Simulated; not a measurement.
The gradient vanishes at this geometry of SiH2Cl (point group Cs).

```xyz
4

Si     0.1058     0.1832     0.3023
H      1.4726     0.0798    -0.3040
H     -0.6672     1.3152    -0.3040
Cl    -0.9112    -1.5782    -0.0789
```
Charge 0, spin multiplicity 2.

Problem. Is this stationary point a minimum or a saddle point for PBE/def2-TZVP, unrestricted? Give the evidence from the Hessian.

Solution. Minimum. Modes (cm⁻¹): 528, 623, 690, 882, 2112, 2157. At this point <S²> = 0.75.
